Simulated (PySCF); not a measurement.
Substituent chemical shifts

Parent skeleton `[O:1]=[C:2]1[CH2:3][CH2:4][C:5](=[O:6])[SiH2:7]1`; one hydrogen on atom 3 is replaced by X. Hydrogens on one atom are averaged.

Theory: geometry: GFN2-xTB, PBE0/pcSseg-1 with gauge-including orbitals, in PySCF (gas phase, one conformer, no relativistic terms).

Scale: 17O (336.08 ppm) against H2O; 13C (186.93 ppm), 29Si (349.16 ppm), 1H (31.72 ppm) vs TMS (reference shieldings calculated alike).

Parent (X = H): O1 887.0, C2 249.1, C3 51.8, C4 51.8, C5 249.1, O6 887.0, Si7 -116.0, H(C3) 2.84, H(C4) 2.84 ppm. Effects are Δδ = δ(X) − δ(H), positive for deshielding.

Problem. Give Δδ (ppm) for X = CHO, CH2OCH3, OCH3, CH=NMe, nPr, vinyl, CN.

Solution. 
```tsv
X	SMILES	O1	C2	C3	C4	C5	O6	Si7	H(C3)	H(C4)
CHO	O=C[C@H]1CC(=O)[SiH2]C1=O	-63.5	-8.9	+24.2	+1.2	-11.6	-58.5	+8.9	+1.33	-0.06
CH2OCH3	COC[C@@H]1CC(=O)[SiH2]C1=O	-34.0	+3.7	+8.5	+3.6	-11.2	-114.6	+8.8	-0.28	-0.04
OCH3	CO[C@@H]1CC(=O)[SiH2]C1=O	-39.7	-1.1	+39.2	+7.0	-5.8	-19.3	+13.9	+0.73	-0.14
CH=NMe	C/N=C\[C@@H]1CC(=O)[SiH2]C1=O	-2.3	-2.7	+10.1	+4.7	-3.5	-11.6	+7.8	+1.30	+0.33
nPr	CCC[C@H]1CC(=O)[SiH2]C1=O	-12.8	+3.3	+5.9	+8.1	-0.5	-1.9	+2.2	+0.14	-0.15
vinyl	C=C[C@H]1CC(=O)[SiH2]C1=O	-63.0	-10.9	+12.4	+6.0	+2.7	-15.8	+1.4	+0.85	+0.10
CN	N#C[C@H]1CC(=O)[SiH2]C1=O	-14.6	-11.9	-4.4	+4.2	-5.0	+10.5	+5.5	+0.80	+0.19
```

Problem. Which position responds most, and to which substituents?

Solution. O6: from -114.6 ppm with CH2OCH3 to +10.5 ppm with CN.

Unscaled 17O shifts of doubly bonded oxygen tend to come out too high, by tens of ppm or more. Experimental scales use liquid or dissolved standards, which lie at an offset from isolated H2O (liquid H2O: subtract about 36 ppm).

Timing: 8 timed runs behind this (PBE0/pcSseg-1 NMR shielding; inputs of 13 to 22 atoms) took 54 s to 4.2 min of wall time each (median 2.3 min), on one thread of Intel Xeon at 2.5 GHz or Intel Xeon at 2.7 GHz. The hosts were shared with other jobs, which can slow a run.
